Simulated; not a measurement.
Consider the ligand exchange at a Ge–N bond: `C[O][GeH]([NH2])[Cl]` + H₂Se → `C[O][GeH]([Cl])[SeH]` + NH₃.

Computed with an electronic-structure code on PBE0-D4/def2-TZVP structures; ΔE is electronic, products minus reactants. CCSD(T)/CBS is the MP2 limit (def2-TZVPP, def2-QZVPP) plus CCSD(T) − MP2 in def2-TZVPP, frozen cores. This one scheme is used for every species. Functionals use def2-TZVPP. B3LYP here is the variant with VWN-RPA as its local correlation; programs differ in this. For Ge, Se outer-core shells are correlated without core-valence functions, which leaves a few kJ/mol of doubt a bond. Scalar relativity is left out up to krypton. One conformer a species, not always the lowest.

`C[O][GeH]([NH2])[Cl]`:

```xyz
11

C    -1.552    0.662    0.634
O    -1.040   -0.591    0.228
Ge    0.415   -0.616   -0.766
N     1.757    0.150    0.187
Cl    0.690   -2.714   -1.137
H    -2.400    0.472    1.295
H    -1.909    1.254   -0.218
H    -0.809    1.253    1.181
H     0.250    0.114   -2.104
H     2.005   -0.338    1.038
H     2.595    0.353   -0.339
```

H₂Se:

```xyz
3

Se   -0.187   -0.479   -0.451
H     0.756    0.644   -0.478
H    -0.569   -0.165    0.930
```

`C[O][GeH]([Cl])[SeH]`:

Cartesian coordinates in Å:
```
C 1.424 -0.255 -0.643
O 0.174 -0.884 -0.832
Ge -1.212 -0.418 0.147
Cl -0.761 -0.893 2.199
Se -1.647 1.885 0.031
H 1.352 0.833 -0.756
H 1.843 -0.482 0.343
H 2.102 -0.639 -1.407
H -2.374 -1.270 -0.355
H -0.902 2.124 1.273
```

NH₃:

Z-matrix (Å, degrees):
```
N
H 1 1.013
H 1 1.013 2 107.1
H 1 1.013 2 107.1 3 -114.5
```

Problem. Is it downhill or uphill in electronic energy at CCSD(T)/CBS, and by how much? (Best estimate.)

Solution. Computed: Downhill: ΔE = -49.4 kJ/mol.

Problem. What do these levels give: PBE-D4, B3LYP-D4, PBE, r2SCAN, PBE0, HF/def2-TZVPP, CCSD/def2-TZVPP, CCSD(T)/def2-TZVPP, HF/def2-QZVPP, MP2/def2-QZVPP, SCS-MP2/def2-QZVPP, HF/CBS(def2)? (Estimate.)

Solution. The calculation gave: PBE-D4 -57.9, B3LYP-D4 -52.7, PBE -54.5, r2SCAN -51.2, PBE0 -51.7, HF/def2-TZVPP -35.8, CCSD/def2-TZVPP -42.3, CCSD(T)/def2-TZVPP -44.7, HF/def2-QZVPP -35.2, MP2/def2-QZVPP -52.4, SCS-MP2/def2-QZVPP -46.9, HF/CBS(def2) -35.1 kJ/mol.

Largest T1 diagnostic among the species: 0.011.

In def2-TZVPP, CCSD(T) changes the Hartree–Fock value by −8.9 kJ/mol (the triples alone add −2.4 kJ/mol) and MP2 changes it by −14.1 kJ/mol. The D4 term adds −5.8 kJ/mol with B3LYP and −3.2 kJ/mol with PBE0; it sums over pairs of atoms, weighted by their polarisabilities, and B3LYP, whose exchange is more repulsive, gets the larger term.

Wall-clock times of runs on species here (3 to 11 atoms): PBE-D4/def2-TZVPP single point (4 runs), 0.8 to 5.5 s each on 2 threads; PBE0-D4/def2-TZVPP single point (4 runs), 0.46 to 8.5 s each on 2 threads; B3LYP-D4/def2-TZVPP single point (4 runs), 0.81 to 14 s each on 2 threads; PBE0-D4/def2-TZVP vibrational analysis (2 runs), 4.5 to 7.5 s each on 2 threads; MP2/def2-QZVPP single point (2 runs), 8.5 to 10 s each on one NVIDIA H100 GPU, with 2 threads; PBE0-D4/def2-TZVP relaxation (4 runs), 2.4 s to 2 min each on 2 threads, plus one NVIDIA H100 GPU for 2 of the runs. The processor was AMD EPYC 7R13. The hosts and some GPUs were shared, so the times are rough. The program was a development build.
